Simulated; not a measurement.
`NC[SiH2]F` + `NCN` → `NCNCN` + `F[SiH3]`  (substitution at a C–Si bond)

Program: an electronic-structure code. Geometries: PBE0-D4/def2-TZVP. ΔE: electronic, gas phase. CBS: MP2 limit from def2 TZ/QZ plus the TZ coupled-cluster correction, frozen cores. This one scheme is used for every species. Functionals use def2-TZVPP. One conformer a species, not always the lowest.

| level | ΔE (kJ/mol) | difference from CCSD(T)/CBS |
| --- | --- | --- |
| LDA (SPW92) | 35.6 | -4.3 |
| PBE-D4 | 40.8 | 0.9 |
| BLYP-D4 | 39.3 | -0.6 |
| B97M-V | 40.1 | 0.2 |
| PBE0-D4 | 40.3 | 0.4 |
| ωB97X-V | 37.2 | -2.7 |
| revPBE | 42.7 | 2.8 |
| BLYP | 39.8 | -0.1 |
| BHLYP | 37.2 | -2.7 |
| CAM-B3LYP | 37.5 | -2.4 |
| LC-ωPBE | 42.3 | 2.4 |
| MP2/def2-SVP | 25.2 | -14.7 |
| CCSD(T)/def2-SVP | 22.2 | -17.7 |
| HF/def2-QZVPP | 32.0 | -7.9 |
| SCS-MP2/def2-QZVPP | 37.3 | -2.6 |
| MP2/CBS(def2) | 41.6 | 1.7 |
| CCSD(T)/CBS | 39.9 | 0 |

Largest T1 diagnostic among the species: 0.011.

Leaving LDA and LC-ωPBE aside and taking each functional with its dispersion term where it has one, the values, not all of them listed here, spread over 4.1 kJ/mol, from ωB97X-V to ωB97M-V. LDA lies −5.5 kJ/mol from PBE without D4. In def2-TZVPP, CCSD(T) changes the Hartree–Fock value by +3.8 kJ/mol (the triples alone add −0.6 kJ/mol) and MP2 changes it by +5.5 kJ/mol.

CCSD(T)/CBS has its own doubt, a few kJ/mol and more with outer-core shells, so smaller differences from it don't rank the levels.

Wall times of runs on species here (5 to 14 atoms): BLYP-D4/def2-TZVPP single point (4 runs), 0.55 to 2.6 s each on 2 to 4 threads; LC-wPBE/def2-TZVPP single point (3 runs), 1.9 to 3.4 s each on 2 to 4 threads; CCSD(T)/def2-QZVPP single point, 13 s on 2 threads; PBE0-D4/def2-TZVP vibrational analysis (4 runs), 7.5 s to 3.4 min each on 2 to 4 threads. The processor was Arm Neoverse V1 (where recorded). Some hosts were shared, and the program was a development build.
